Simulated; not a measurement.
CH$_{6}$GaNOSi, SMILES `C=N[SiH](O)[GaH2]` at its PBE0-D4/def2-TZVP geometry, where that method's forces vanish. Charge 0, multiplicity 1.

```xyz
11

C     2.0435   -0.3748    0.2241
N     1.3347    0.6614    0.2695
Si   -0.3364    0.8131   -0.2168
O    -1.1229    1.6533    0.9658
Ga   -1.6223   -1.2362   -0.4399
H     3.0903   -0.3457    0.5496
H     1.6873   -1.3562   -0.1281
H    -0.2604    1.6005   -1.4840
H    -0.6865    2.4464    1.2859
H    -0.9850   -2.6566   -0.1818
H    -3.1423   -1.2053   -0.8442
```

Problem. What forces (eV/Å) does r2SCAN-D4/def2-TZVPP give on these atoms? (Best estimate.)

Solution. The program gave:
```
C1   0.186 -0.219 -0.001
N2  -0.147  0.244  0.008
Si3 -0.039 -0.046 -0.042
O4  -0.050 -0.005  0.026
Ga5 -0.026 -0.027 -0.006
H6   0.017 -0.004  0.007
H7  -0.002 -0.032 -0.013
H8   0.005 -0.014 -0.003
H9   0.014  0.028  0.015
H10 -0.064  0.096 -0.023
H11  0.107 -0.020  0.032
```

Wall-clock times of runs on this molecule (11 atoms): PBE0-D4/def2-TZVPP single point, 6.5 s on 2 threads; PBE0-D4/def2-TZVP vibrational analysis, 2.2 min on one NVIDIA H100 GPU, with 2 threads. The processor was AMD EPYC 7R13. The hosts and some GPUs were shared, and the program was a development build.
